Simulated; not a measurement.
Reactions of CH8AlNOSi (`C[O][Al]([NH2])[SiH3]`).

Computed with an electronic-structure code on PBE0-D4/def2-TZVP structures; ΔE is electronic, products minus reactants. CBS: MP2 limit from def2 TZ/QZ plus the TZ coupled-cluster correction, frozen cores. This one scheme is used for every species, atoms too. Functionals use def2-TZVPP. No spin–orbit coupling; open shells (•) take unrestricted orbitals. Spin–orbit coupling would lower the free atoms: a little for Al, C, O, Si. Each species was taken in one conformer, which may not be the lowest.

| reaction | PBE-D4 (eV) |
| --- | --- |
| `C[O][Al]([NH2])[SiH3]` + NH₃ → `C[O][Al]([NH2])[NH2]` + SiH₄ | -0.52 |
| `C[O][Al]([NH2])[SiH3]` + H₂O → `[NH2][Al]([OH])[SiH3]` + CH₃OH | -0.03 |
| `C[O][Al]([NH2])[SiH3]` → `C[O][AlH][NH2]` + `[SiH2]` | 2.71 |
| `C[O][Al]([NH2])[SiH3]` + `O[SiH2]N[SiH3]` → `[SiH3]N[SiH2]O[SiH3]` + `C[O][AlH][NH2]` | -0.72 |
| `C[O][Al]([NH2])[SiH3]` + H₂ → `C[O][AlH][NH2]` + SiH₄ | 0.04 |
| `C[O][Al]([NH2])[SiH3]` + `O=CO[SiH3]` → `O=CO[SiH2][SiH3]` + `C[O][AlH][NH2]` | 0.09 |
| `C[O][Al]([NH2])[SiH3]` + `C[SiH3]` → `[NH2][Al]([SiH3])[CH2][SiH3]` + CH₃OH | 1.16 |
| `C[O][Al]([NH2])[SiH3]` → Al• + C• + 8 H• + N• + O• + Si• | 46.53 |
| `C[O][Al]([NH2])[SiH3]` + `BN` → `BN[SiH3]` + `C[O][AlH][NH2]` | -0.06 |
| `C[O][Al]([NH2])[SiH3]` + H₂ → `[NH2][AlH][SiH3]` + CH₃OH | 1.13 |

Question: Give the CCSD(T)/CBS values in the same order. (Estimate.)

Answer: The calculation gave: -0.75, -0.01, 2.54, -1.00, -0.11, 0.10, 1.24, 46.29, -0.30, 1.20 eV.

Largest T1 diagnostic: 0.018, for Al•.

Wall times of runs on species here (2 to 15 atoms): PBE-D4/def2-TZVPP single point (19 runs), 0.1 to 7 s each on 2 to 4 threads, plus one NVIDIA H100 GPU for 2 of the runs; PBE0-D4/def2-TZVP vibrational analysis (14 runs), 0.15 s to 2.9 min each on 2 to 4 threads. They ran on various AMD EPYC and Arm Neoverse processors (where recorded). Some hosts and some GPUs were shared with other jobs. The program was a development build.
